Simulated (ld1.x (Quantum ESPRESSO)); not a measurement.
Pseudopotential generation for neptunium (Np): TM, PBE, scalar-relativistic.

The input file (ld1.x (Quantum ESPRESSO) 7.5):

```
&input
   title='Np', zed=93., rel=1, dft='PBE', iswitch=3,
   config='[Rn] 5f4 6d1 7s0.5 7p0',
   nld=4, rlderiv=3.35, eminld=-6.0, emaxld=5.0, deld=0.02
 /
 &inputp
   pseudotype=2, tm=.true., lloc=2,
   nlcc=.false.,
   file_pseudopw='Np.UPF', file_wfcaegen='ae.wfc', file_wfcncgen='nc.wfc', file_beta='beta', file_chi='chi'
 /
4
6S  1  0   2.00   0.00  1.70  1.70  0.0
6P  2  1   6.00   0.00  3.10  3.10  0.0
5F  4  3   4.00   0.00  1.60  1.60  0.0
6D  3  2   1.00   0.00  2.65  2.65  0.0
 &test
   configts(1)='5f4 6s2 6p6 6d1 7s0.5 7p0'
 /
```

Command:

```bash
ld1.x < Np.in > Np.out
```

Resulting log (shortened: banner, matrices, multipoles, cross overlaps and the repeated all-electron block are left out):

```
Program LD1 v.7.5
     --------------------------- All-electron run ----------------------------

     Np
     scalar relativistic calculation

     atomic number is 93.00
     dft =PBE   lsd =0 sic =0 latt =0  beta=0.20 tr2=1.0E-14
     Exchange-correlation= PBE
                           (   1   4   3   4   0   0   0)
     mesh =1293 r(mesh) = 101.23054 a.u. xmin = -7.00 dx = 0.01250
     1 Ry =  13.60569312 eV, c = 137.03599908

     n l     nl                  e(Ry)          e(Ha)          e(eV)
     1 0     1S 1( 2.00)     -8763.9696     -4381.9848   -119239.8815
     2 0     2S 1( 2.00)     -1646.0518      -823.0259    -22395.6761
     2 1     2P 1( 6.00)     -1361.3001      -680.6500    -18521.4310
     3 0     3S 1( 2.00)      -417.6768      -208.8384     -5682.7827
     3 1     3P 1( 6.00)      -338.8949      -169.4474     -4610.8994
     4 0     4S 1( 2.00)      -107.7320       -53.8660     -1465.7683
     4 1     4P 1( 6.00)       -82.0259       -41.0130     -1116.0192
     3 2     3D 1(10.00)      -271.9783      -135.9892     -3700.4538
     5 0     5S 1( 2.00)       -24.6667       -12.3334      -335.6079
     5 1     5P 1( 6.00)       -16.6822        -8.3411      -226.9723
     4 2     4D 1(10.00)       -56.6381       -28.3191      -770.6012
     6 0     6S 1( 2.00)        -4.3805        -2.1903       -59.5998
     5 2     5D 1(10.00)        -8.3985        -4.1993      -114.2680
     4 3     4F 1(14.00)       -29.8719       -14.9359      -406.4277
     6 1     6P 1( 6.00)        -2.4704        -1.2352       -33.6111
     5 3     5F 1( 4.00)        -1.0184        -0.5092       -13.8565
     6 2     6D 1( 1.00)        -0.8096        -0.4048       -11.0156
     7 0     7S 1( 0.50)        -0.8994        -0.4497       -12.2369
     7 1     7P 1( 0.00)        -0.5689        -0.2845        -7.7408

     final scf error:  4.6E-15 reached in  37 iterations

     Etot =  -57533.757877 Ry,  -28766.878939 Ha, -782786.653891 eV

     Ekin =   68081.730004 Ry,   34040.865002 Ha,  926299.125719 eV
     Encl = -145953.952174 Ry,  -72976.976087 Ha,-1985804.683366 eV
     Eh   =   21300.334327 Ry,   10650.167163 Ha,  289805.812269 eV
     Exc  =    -961.870034 Ry,    -480.935017 Ha,  -13086.908513 eV

     normalization and overlap integrals

     s(1S/1S) =  1.000000  <r> =   0.0134  <r2> =    0.0003  r(max) =   0.0080
     s(2S/2S) =  1.000000  <r> =   0.0563  <r2> =    0.0038  r(max) =   0.0476
     s(2P/2P) =  1.000000  <r> =   0.0527  <r2> =    0.0034  r(max) =   0.0410
     s(3S/3S) =  1.000000  <r> =   0.1454  <r2> =    0.0242  r(max) =   0.1343
     s(3P/3P) =  1.000000  <r> =   0.1500  <r2> =    0.0261  r(max) =   0.1377
     s(4S/4S) =  1.000000  <r> =   0.3145  <r2> =    0.1116  r(max) =   0.2989
     s(4P/4P) =  1.000000  <r> =   0.3394  <r2> =    0.1307  r(max) =   0.3222
     s(3D/3D) =  1.000000  <r> =   0.1365  <r2> =    0.0218  r(max) =   0.1127
     s(5S/5S) =  1.000000  <r> =   0.6526  <r2> =    0.4757  r(max) =   0.6172
     s(5P/5P) =  1.000000  <r> =   0.7355  <r2> =    0.6068  r(max) =   0.6907
     s(4D/4D) =  1.000000  <r> =   0.3520  <r2> =    0.1425  r(max) =   0.3222
     s(6S/6S) =  1.000000  <r> =   1.4358  <r2> =    2.3019  r(max) =   1.3230
     s(5D/5D) =  1.000000  <r> =   0.8615  <r2> =    0.8426  r(max) =   0.7826
     s(4F/4F) =  1.000000  <r> =   0.3473  <r2> =    0.1411  r(max) =   0.2808
     s(6P/6P) =  1.000000  <r> =   1.7727  <r2> =    3.5319  r(max) =   1.5760
     s(5F/5F) =  1.000000  <r> =   1.3877  <r2> =    2.3794  r(max) =   1.0176
     s(6D/6D) =  1.000000  <r> =   2.8011  <r2> =    9.0666  r(max) =   2.2646
     s(7S/7S) =  1.000000  <r> =   3.5815  <r2> =   14.3185  r(max) =   3.2136
     s(7P/7P) =  1.000000  <r> =   4.6983  <r2> =   24.6109  r(max) =   4.2308

     ------------------------ End of All-electron run ------------------------

     --------------------- Generating NC pseudopotential ---------------------

      Generating local pot.: lloc=2, matching radius rcloc =   2.6500

      Wfc   6S  rcut= 1.720  Using Troullier-Martins method

      Wfc   6P  rcut= 3.134  Using Troullier-Martins method

      Wfc   5F  rcut= 1.596  Using Troullier-Martins method

     ------------------- End of pseudopotential generation -------------------

     Computing logarithmic derivative in   3.35741
     Computing logarithmic derivative in   3.35741
     Computing the partial wave expansion
     R is outside the sphere for l=    0 j= 0.00
     R is outside the sphere for l=    1 j= 0.00
       no projector for channel:   2
     R is outside the sphere for l=    3 j= 0.00

     ---------------------- Testing the pseudopotential ----------------------

     Np
     scalar relativistic calculation

     atomic number is 93.00   valence charge is 15.00
     dft =PBE   lsd =0 sic =0 latt =0  beta=0.20 tr2=1.0E-14
     mesh =1293 r(mesh) = 101.23054 xmin = -7.00 dx = 0.01250

     n l     nl             e AE (Ry)        e PS (Ry)    De AE-PS (Ry)
     4 3     5F   1( 4.00)       -1.01844       -1.01843       -0.00001
     1 0     6S   1( 2.00)       -4.38050       -4.38052        0.00002
     2 1     6P   1( 6.00)       -2.47037       -2.47037       -0.00000
     3 2     6D   1( 1.00)       -0.80963       -0.80963       -0.00000
     2 0     7S   1( 0.50)       -0.89939       -0.95982        0.06042  !
     3 1     7P   1( 0.00)       -0.56894       -0.57950        0.01057  !

     eps = 5.0E-15  iter = 26

     Etot =  -57533.757877 Ry,  -28766.878939 Ha, -782786.653891 eV
     Etotps =  -121.276916 Ry,     -60.638458 Ha,   -1650.056504 eV

     Ekin =      63.470169 Ry,      31.735085 Ha,     863.555648 eV
     Encl =    -225.968426 Ry,    -112.984213 Ha,   -3074.457057 eV
     Ehrt =      96.359018 Ry,      48.179509 Ha,    1311.031228 eV
     Ecxc =     -13.440975 Ry,      -6.720488 Ha,    -182.873786 eV
     Epseu=     -41.696702 Ry,     -20.848351 Ha,    -567.312537 eV

     ---------------------- End of pseudopotential test ----------------------
```

Generation and configuration tests took about 3.4 s on one core of a shared server CPU.

Transferability test of the new file with ld1.x, input:

```
&input
   title='Np', zed=93., rel=1, dft='PBE', iswitch=2,
   config='[Rn] 5f4 6d1 7s0.5 7p0'
 /
 &test
   file_pseudo='Np.UPF', nconf=8,
   configts(1)='5f4 6s2 6p6 6d1 7s0.5 7p0',
   configts(2)='5f4 6s2 6p6 6d1 7s2 7p0',
   configts(3)='5f4 6s2 6p6 6d1 7s1 7p0',
   configts(4)='5f4 6s2 6p6 6d1 7s0 7p0',
   configts(5)='5f3 6s2 6p6 6d1 7s2 7p0',
   configts(6)='5f4 6s2 6p5 6d1 7s2 7p0',
   configts(7)='5f5 6s2 6p6 6d1 7s0 7p0',
   configts(8)='5f4 6s1 6p6 6d1 7s2 7p0'
 /
```

```bash
ld1.x < Np.test.in > Np.test.out
```

Pseudopotential blocks of its output, shortened (energy terms left out; the distinct warnings before each block abridged to one line each):

```
     ---------------------- Testing the pseudopotential ----------------------

     n l     nl             e AE (Ry)        e PS (Ry)    De AE-PS (Ry)
     4 3     5F   1( 4.00)       -1.01844       -1.01843       -0.00001
     1 0     6S   1( 2.00)       -4.38050       -4.38052        0.00002
     2 1     6P   1( 6.00)       -2.47037       -2.47037       -0.00000
     3 2     6D   1( 1.00)       -0.80963       -0.80963       -0.00000
     2 0     7S   1( 0.50)       -0.89939       -0.95982        0.06042  !
     3 1     7P   1( 0.00)       -0.56894       -0.57950        0.01057  !

     eps = 5.2E-15  iter = 26

     Etot =  -57533.757877 Ry,  -28766.878939 Ha, -782786.653894 eV
     Etotps =  -121.276916 Ry,     -60.638458 Ha,   -1650.056504 eV

     ---------------------- End of pseudopotential test ----------------------

          Warning: n=1, l=0 expected 0 nodes, found 1
     Warning: n=2, l=1 expected 0 nodes, found 1
     ---------------------- Testing the pseudopotential ----------------------

     n l     nl             e AE (Ry)        e PS (Ry)    De AE-PS (Ry)
     4 3     5F   1( 4.00)       -0.31396       -0.27230       -0.04166  !
     1 0     6S   1( 2.00)       -3.67169       -3.63250       -0.03919  !
     2 1     6P   1( 6.00)       -1.76339       -1.72965       -0.03374  !
     3 2     6D   1( 1.00)       -0.16632       -0.14772       -0.01860  !
     2 0     7S   1( 2.00)       -0.31634       -0.34042        0.02408  !
     3 1     7P   1( 0.00)       -0.08357       -0.08021       -0.00336

     eps = 1.1E-15  iter = 19

     Etot =  -57534.656645 Ry,  -28767.328322 Ha, -782798.882248 eV
     Etotps =  -122.235833 Ry,     -61.117916 Ha,   -1663.103231 eV
     dEtot_ae =      -0.898767 Ry
     dEtot_ps =      -0.958917 Ry,   Delta E=       0.060149 Ry

     ---------------------- End of pseudopotential test ----------------------

          ---------------------- Testing the pseudopotential ----------------------

     n l     nl             e AE (Ry)        e PS (Ry)    De AE-PS (Ry)
     4 3     5F   1( 4.00)       -0.76562       -0.74761       -0.01801  !
     1 0     6S   1( 2.00)       -4.12581       -4.10895       -0.01686  !
     2 1     6P   1( 6.00)       -2.21714       -2.20278       -0.01436  !
     3 2     6D   1( 1.00)       -0.58028       -0.57169       -0.00859  !
     2 0     7S   1( 1.00)       -0.69420       -0.73914        0.04494  !
     3 1     7P   1( 0.00)       -0.39521       -0.39861        0.00340

     eps = 4.7E-15  iter = 22

     Etot =  -57534.155638 Ry,  -28767.077819 Ha, -782792.065701 eV
     Etotps =  -121.701070 Ry,     -60.850535 Ha,   -1655.827413 eV
     dEtot_ae =      -0.397761 Ry
     dEtot_ps =      -0.424154 Ry,   Delta E=       0.026394 Ry

     ---------------------- End of pseudopotential test ----------------------

          ---------------------- Testing the pseudopotential ----------------------

     n l     nl             e AE (Ry)        e PS (Ry)    De AE-PS (Ry)
     4 3     5F   1( 4.00)       -1.28664       -1.30988        0.02324  !
     1 0     6S   1( 2.00)       -4.65089       -4.67262        0.02173  !
     2 1     6P   1( 6.00)       -2.73816       -2.75639        0.01823  !
     3 2     6D   1( 1.00)       -1.05191       -1.06312        0.01121  !
     2 0     7S   1( 0.00)       -1.11490       -1.19512        0.08022  !
     3 1     7P   1( 0.00)       -0.75201       -0.77264        0.02063  !

     eps = 7.1E-17  iter = 14

     Etot =  -57533.254965 Ry,  -28766.627482 Ha, -782779.811416 eV
     Etotps =  -120.738821 Ry,     -60.369410 Ha,   -1642.735340 eV
     dEtot_ae =       0.502913 Ry
     dEtot_ps =       0.538096 Ry,   Delta E=      -0.035183 Ry

     ---------------------- End of pseudopotential test ----------------------

          Warning: n=4, l=3 expected 0 nodes, found 1
     ---------------------- Testing the pseudopotential ----------------------

     n l     nl             e AE (Ry)        e PS (Ry)    De AE-PS (Ry)
     4 3     5F   1( 3.00)       -1.12045       -1.01585       -0.10460  !
     1 0     6S   1( 2.00)       -4.45856       -4.36790       -0.09066  !
     2 1     6P   1( 6.00)       -2.48463       -2.41773       -0.06690  !
     3 2     6D   1( 1.00)       -0.72509       -0.68012       -0.04497  !
     2 0     7S   1( 2.00)       -0.78390       -0.83305        0.04914  !
     3 1     7P   1( 0.00)       -0.44478       -0.43741       -0.00737  !

     eps = 3.5E-15  iter = 21

     Etot =  -57533.951298 Ry,  -28766.975649 Ha, -782789.285508 eV
     Etotps =  -121.603780 Ry,     -60.801890 Ha,   -1654.503720 eV
     dEtot_ae =      -0.193420 Ry
     dEtot_ps =      -0.326864 Ry,   Delta E=       0.133444 Ry

     ---------------------- End of pseudopotential test ----------------------

          ---------------------- Testing the pseudopotential ----------------------

     n l     nl             e AE (Ry)        e PS (Ry)    De AE-PS (Ry)
     4 3     5F   1( 4.00)       -1.02522       -0.95620       -0.06903  !
     1 0     6S   1( 2.00)       -4.38651       -4.32261       -0.06391  !
     2 1     6P   1( 5.00)       -2.44050       -2.38910       -0.05140  !
     3 2     6D   1( 1.00)       -0.71546       -0.68202       -0.03344  !
     2 0     7S   1( 2.00)       -0.78248       -0.82525        0.04277  !
     3 1     7P   1( 0.00)       -0.44428       -0.43961       -0.00467

     eps = 6.6E-15  iter = 14

     Etot =  -57532.567708 Ry,  -28766.283854 Ha, -782770.460812 eV
     Etotps =  -120.186354 Ry,     -60.093177 Ha,   -1635.218650 eV
     dEtot_ae =       1.190170 Ry
     dEtot_ps =       1.090562 Ry,   Delta E=       0.099607 Ry

     ---------------------- End of pseudopotential test ----------------------

          ---------------------- Testing the pseudopotential ----------------------

     n l     nl             e AE (Ry)        e PS (Ry)    De AE-PS (Ry)
     4 3     5F   1( 5.00)       -0.46842       -0.48552        0.01710  !
     1 0     6S   1( 2.00)       -3.83398       -3.85090        0.01692  !
     2 1     6P   1( 6.00)       -1.97941       -1.98753        0.00812  !
     3 2     6D   1( 1.00)       -0.45518       -0.46422        0.00904  !
     2 0     7S   1( 0.00)       -0.60991       -0.65055        0.04065  !
     3 1     7P   1( 0.00)       -0.34705       -0.35598        0.00893  !

     eps = 6.6E-15  iter = 14

     Etot =  -57534.119043 Ry,  -28767.059521 Ha, -782791.567800 eV
     Etotps =  -121.620997 Ry,     -60.810499 Ha,   -1654.737964 eV
     dEtot_ae =      -0.361165 Ry
     dEtot_ps =      -0.344081 Ry,   Delta E=      -0.017084 Ry

     ---------------------- End of pseudopotential test ----------------------

          ---------------------- Testing the pseudopotential ----------------------

     n l     nl             e AE (Ry)        e PS (Ry)    De AE-PS (Ry)
     4 3     5F   1( 4.00)       -1.09351       -1.00508       -0.08842  !
     1 0     6S   1( 1.00)       -4.44464       -4.36444       -0.08020  !
     2 1     6P   1( 6.00)       -2.48187       -2.42149       -0.06038  !
     3 2     6D   1( 1.00)       -0.72960       -0.69071       -0.03889  !
     2 0     7S   1( 2.00)       -0.78547       -0.83197        0.04650  !
     3 1     7P   1( 0.00)       -0.44452       -0.43875       -0.00577  !

     eps = 4.7E-15  iter = 23

     Etot =  -57530.614208 Ry,  -28765.307104 Ha, -782743.882085 eV
     Etotps =  -118.248092 Ry,     -59.124046 Ha,   -1608.847248 eV
     dEtot_ae =       3.143670 Ry
     dEtot_ps =       3.028824 Ry,   Delta E=       0.114845 Ry

     ---------------------- End of pseudopotential test ----------------------
```
